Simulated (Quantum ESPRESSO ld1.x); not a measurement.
Values are calculated unless marked as measured or tabulated.
All-electron atom: Rn17+ in [Xe] 4f14 5d1. Code: ld1.x of Quantum ESPRESSO 7.5. Model: scalar-relativistic Kohn-Sham, revPBE, spin-unpolarised, spherical densities, point nucleus. Some entries of the table are withheld. Estimate them.

| orbital | occ. | eigenvalue (hartree) | <1/r> (bohr^-1) |
|---|---|---|---|
| 1s | 2 | -3638.79 | 109.5 |
| 2s | 2 | -673.442 | 25.75 |
| 2p | 6 | (1) | (2) |
| 3s | 2 | -174.934 | 9.532 |
| 3p | 6 | -146.477 | 8.511 |
| 3d | 10 | -119.330 | 7.955 |
| 4s | 2 | -51.3841 | 4.137 |
| 4p | 6 | -42.0433 | 3.693 |
| 4d | 10 | -31.8151 | 3.337 |
| 4f | 14 | -20.6631 | 2.988 |
| 5s | 2 | -19.4107 | 1.887 |
| 5p | 6 | (3) | 1.680 |
| 5d | 1 | -12.9329 | 1.463 |

Answer. 
(1) 2p eigenvalue (hartree): -572.777
(2) 2p <1/r> (bohr^-1): 22.18
(3) 5p eigenvalue (hartree): -16.4171

Cost: the calculation behind this took 0.73 s (wall time) on one thread (processor not recorded).
